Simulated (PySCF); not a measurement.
This PySCF input asks for the NMR shieldings of SMILES C=N[Si@@H](C[SeH])N[SiH3], C2H10N2SeSi2; the geometry comes from GFN2-xTB.

```python
import basis_set_exchange as bse
import numpy as np
from pyscf import gto, dft
from pyscf.prop import nmr

atoms = """
C     0.030704    2.025755   -0.977942
N     0.816094    1.071749   -0.808070
Si    0.532610   -0.527746   -0.208627
C     1.786540   -0.753291    1.199331
Se    3.604324   -0.391964    0.569586
N    -1.035004   -0.822970    0.459988
Si   -2.585658   -0.506177   -0.243817
H     0.405630    2.963086   -1.381306
H    -1.038613    1.986029   -0.745296
H     0.833154   -1.387641   -1.351080
H     1.597075   -0.111240    2.058401
H     1.802656   -1.786152    1.541867
H     3.261922    0.769403   -0.210110
H    -1.061409   -1.245190    1.373881
H    -3.182199    0.682385    0.380536
H    -3.433265   -1.674128   -0.002699
H    -2.341560   -0.279876   -1.664554
"""
names = dict.fromkeys(["C", "N", "Si", "Se", "H"], "pcSseg-1")
basis = {el: gto.basis.parse(bse.get_basis(n, elements=[el], fmt="nwchem")) for el, n in names.items()}
mol = gto.M(atom=atoms, basis=basis, charge=0, verbose=0)
mf = dft.RKS(mol, xc="PBE0")
mf.grids.level = 2
mf.grids.alignment = dft.numint.BLKSIZE   # the property module wants whole blocks of grid points
mf.conv_tol = 1e-9
mf.kernel()

calc = nmr.RKS(mf)   # GIAO
C = mf.mo_coeff
Co = C[:, mf.mo_occ > 0]
resp = mf.gen_response(singlet=True, hermi=2)
def vind(x):   # induced exchange potential for any number of trial vectors
    d = np.einsum("pi,xij,qj->xpq", C, 2 * x.reshape(-1, C.shape[1], Co.shape[1]), Co, optimize=True)
    return np.einsum("xpq,pi,qj->xij", resp(d - d.transpose(0, 2, 1)), C, Co, optimize=True).ravel()
mo1, _ = nmr.rhf.solve_mo1(calc, with_cphf=vind)
sigma = calc.kernel(mo1)
for i, s in enumerate(sigma):   # ppm
    print("%2d %-2s %9.2f" % (i, mol.atom_pure_symbol(i), np.trace(s) / 3))
```

Question: What does it print?

Answer: 
```
 0 C      14.32
 1 N    -157.47
 2 Si    376.09
 3 C     180.80
 4 Se   1939.70
 5 N     252.38
 6 Si    407.19
 7 H      23.00
 8 H      22.79
 9 H      26.46
10 H      29.79
11 H      30.72
12 H      28.78
13 H      32.00
14 H      26.80
15 H      26.88
16 H      27.12
```

These numbers come from an equivalent density-fitted implementation of the same equations, which agrees with the script to about 0.01 ppm for H and up to a few tenths of a ppm for heavy atoms, so last digits may differ.

Relativistic effects, spin–orbit coupling among them, are left out; they matter for Se and for the light atoms bonded to it.

Size and cost of the density-fitted run: 207 basis functions, 57 s wall time on 1 thread of an Arm Neoverse V1, shared host; peak memory 0.91 GiB.
